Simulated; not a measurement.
Kinetic energies: the exact non-interacting value of the Kohn-Sham orbitals and orbital-free approximations, as 100 (|E| - |E exact|)/|E exact|, negative where the magnitude is too small. Species: P4+ [Ne] 3s1; No2+ [Rn] 5f14; Sn3+ [Kr] 4d10 5s1. Calculated with a radial shooting solver on a logarithmic mesh with Libxc functionals: non-relativistic Kohn-Sham, LDA (Slater exchange, Perdew-Wang correlation), spin-polarised, spherical densities, point nucleus. Every spin shell is full or empty, so the densities are truly spherical. Functionals are evaluated on that one density, not self-consistently.

| functional | P4+ | No2+ | Sn3+ |
|---|---|---|---|
| exact (hartree) | 335.228 | 32774.5 | 6014.69 |
| Thomas-Fermi | -7.41 | -4.26 | -5.29 |
| von Weizsacker | -37.24 | -67.41 | -58.47 |
| TF + vW | +55.35 | +28.33 | +36.24 |
| TF + vW/9 | -0.44 | -0.64 | -0.68 |
| LC94 | +0.22 | +0.04 | +0.07 |
| APBEK | +0.34 | +0.05 | +0.12 |
| revAPBEK | +0.72 | +0.17 | +0.30 |
| Perdew 92 | -0.42 | -0.63 | -0.67 |
| Thakkar | +0.04 | -0.84 | -0.57 |
| Pearson | -1.62 | -0.76 | -0.92 |
| LKT | +32.06 | +14.52 | +19.17 |
| PG1 | +26.11 | +11.29 | +15.06 |
| DePristo-Kress | +0.15 | -0.20 | -0.10 |
| Ernzerhof | +0.30 | -0.45 | -0.40 |

Timing: 3 timed runs behind this took 0.08 to 0.23 s of wall time each, on one thread (processor not recorded).
